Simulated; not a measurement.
Reaction (substitution at a C–Si bond): `[SiH3][CH2][GaH2]` + H₂S → `S[CH2][GaH2]` + SiH₄

Computed with an electronic-structure code on PBE0-D4/def2-TZVP structures; ΔE is electronic, products minus reactants. CCSD(T)/CBS adds triple-zeta CCSD(T) − MP2 to the extrapolated MP2 energy (def2 sets, frozen cores). This one scheme is used for every species. Functionals use def2-TZVPP. For Ga outer-core shells are correlated without core-valence functions, which leaves a few kJ/mol of doubt a bond. Scalar relativity is left out up to krypton. One conformer a species, not always the lowest. Close contacts that the SMILES don't draw, and that count in the energies: Ga···S 2.62 Å in `S[CH2][GaH2]`.

```csv
level,ΔE (kJ/mol)
PBE-QIDH,52.4
r2SCANh,48.4
BHLYP,56.3
MP2/def2-TZVPP,52.5
```

Task: What does CCSD(T)/CBS give? (Estimate.)

Result: Computed: +51.7 kJ/mol. The listed levels differ from it by 0.7, -3.3, 4.6, 0.8 kJ/mol.

Largest T1 diagnostic among the species: 0.013.

In def2-TZVPP, CCSD(T) changes the Hartree–Fock value by −10.9 kJ/mol (the triples alone add −3.8 kJ/mol) and MP2 changes it by −10.8 kJ/mol. From PBE to PBE0 (25 % exact exchange), in def2-TZVPP and without D4, ΔE moves by +6.1 kJ/mol.

CCSD(T)/CBS has its own doubt, a few kJ/mol and more with outer-core shells, so smaller differences from it don't rank the levels.

Wall times of runs on species here (3 to 10 atoms): PBE0-D4/def2-TZVPP single point (4 runs), 0.25 to 4.6 s each; PBE0-D4/def2-TZVP vibrational analysis (4 runs), 2.9 s to 3.2 min each. They ran on 2 threads of Arm Neoverse V1 or Arm Neoverse V2 (where recorded). Some hosts were shared with other jobs. The program was a development build.
